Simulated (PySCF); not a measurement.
Field gradients from PBE0/pcSseg-1 densities (PySCF, non-relativistic) at GFN2-xTB geometries, isolated species, one conformer each; χzz is the principal value of largest magnitude, with Q(14N) = 0.02044 b, Q(17O) = −0.0256 b. GFN2-xTB bond lengths can be off by several hundredths of an ångström, more for odd bonds, and the gradients follow them. The small basis limits the accuracy of the gradients.

These 14N couplings (χzz in MHz, η) are listed in rising order: (-5.552, 0.41); (-5.123, 0.59); (-4.902, 0.42); (-4.589, 0.27); (-4.326, 0.30); (-4.068, 0.31). Assign them to: N5 (pyrrole-type nitrogen) in `[CH2:1]=[CH:2][c:3]1[n:4][nH:5][c:6]([O:7][SiH3:8])[n:9]1`; N8 (pyridine-type nitrogen) in `[O:1]=[CH:2][SiH2:3][CH2:4][c:5]1[n:6][cH:7][n:8][nH:9]1`; N4 (silicon-bound nitrogen) in `[CH2:1]=[N:2][Si@:3]([NH2:4])([CH:5]=[O:6])[CH2:7][C:8]#[N:9]`; the silicon-bound nitrogen of `N[SiH2][SiH2]CC(F)(F)F`; the silicon-bound nitrogen of `F[SiH2]C(F)(F)CN[SiH3]`; the silicon-bound nitrogen of `CN([SiH3])C[Si](F)(F)F`.

-5.552 MHz, η 0.41: the silicon-bound nitrogen of `CN([SiH3])C[Si](F)(F)F`; -5.123 MHz, η 0.59: N8 (pyridine-type nitrogen) in `[O:1]=[CH:2][SiH2:3][CH2:4][c:5]1[n:6][cH:7][n:8][nH:9]1`; -4.902 MHz, η 0.42: the silicon-bound nitrogen of `F[SiH2]C(F)(F)CN[SiH3]`; -4.589 MHz, η 0.27: the silicon-bound nitrogen of `N[SiH2][SiH2]CC(F)(F)F`; -4.326 MHz, η 0.30: N4 (silicon-bound nitrogen) in `[CH2:1]=[N:2][Si@:3]([NH2:4])([CH:5]=[O:6])[CH2:7][C:8]#[N:9]`; -4.068 MHz, η 0.31: N5 (pyrrole-type nitrogen) in `[CH2:1]=[CH:2][c:3]1[n:4][nH:5][c:6]([O:7][SiH3:8])[n:9]1`.

These 17O couplings (χzz in MHz, η) are listed in rising order: (-9.437, 0.20); (-6.558, 0.12); (12.96, 0.60). Assign them to: the carbonyl oxygen of `O=C[SiH2]Cc1ncn[nH]1`; the silyl ether oxygen of `C=Cc1n[nH]c(O[SiH3])n1`; O3 (siloxane oxygen) in `[CH3:1][SiH2:2][O:3][SiH2:4]/[N:5]=[C:6](\[CH3:7])[CH:8]=[O:9]`.

-9.437 MHz, η 0.20: the silyl ether oxygen of `C=Cc1n[nH]c(O[SiH3])n1`; -6.558 MHz, η 0.12: O3 (siloxane oxygen) in `[CH3:1][SiH2:2][O:3][SiH2:4]/[N:5]=[C:6](\[CH3:7])[CH:8]=[O:9]`; 12.96 MHz, η 0.60: the carbonyl oxygen of `O=C[SiH2]Cc1ncn[nH]1`.

All sites together:

```
nucleus                                                                                          site  Vzz (au)     η  χzz (MHz)
    14N       N5 (pyrrole-type nitrogen) in [CH2:1]=[CH:2][c:3]1[n:4][nH:5][c:6]([O:7][SiH3:8])[n:9]1    -0.847  0.31     -4.068
    14N       N8 (pyridine-type nitrogen) in [O:1]=[CH:2][SiH2:3][CH2:4][c:5]1[n:6][cH:7][n:8][nH:9]1    -1.067  0.59     -5.123
    14N  N4 (silicon-bound nitrogen) in [CH2:1]=[N:2][Si@:3]([NH2:4])([CH:5]=[O:6])[CH2:7][C:8]#[N:9]    -0.901  0.30     -4.326
    14N                                          the silicon-bound nitrogen of N[SiH2][SiH2]CC(F)(F)F    -0.955  0.27     -4.589
    14N                                          the silicon-bound nitrogen of F[SiH2]C(F)(F)CN[SiH3]    -1.021  0.42     -4.902
    14N                                          the silicon-bound nitrogen of CN([SiH3])C[Si](F)(F)F    -1.156  0.41     -5.552
    17O                                                   the carbonyl oxygen of O=C[SiH2]Cc1ncn[nH]1    -2.155  0.60      12.96
    17O                                              the silyl ether oxygen of C=Cc1n[nH]c(O[SiH3])n1     1.569  0.20     -9.437
    17O        O3 (siloxane oxygen) in [CH3:1][SiH2:2][O:3][SiH2:4]/[N:5]=[C:6](\[CH3:7])[CH:8]=[O:9]     1.090  0.12     -6.558
```

Run times: 7 timed runs behind this (PBE0/pcSseg-1 NMR shielding; inputs of 16 to 20 atoms) took 53 to 93 s of wall time each (median 62 s), on one thread of Arm Neoverse N1. The hosts were shared, so the times are rough.
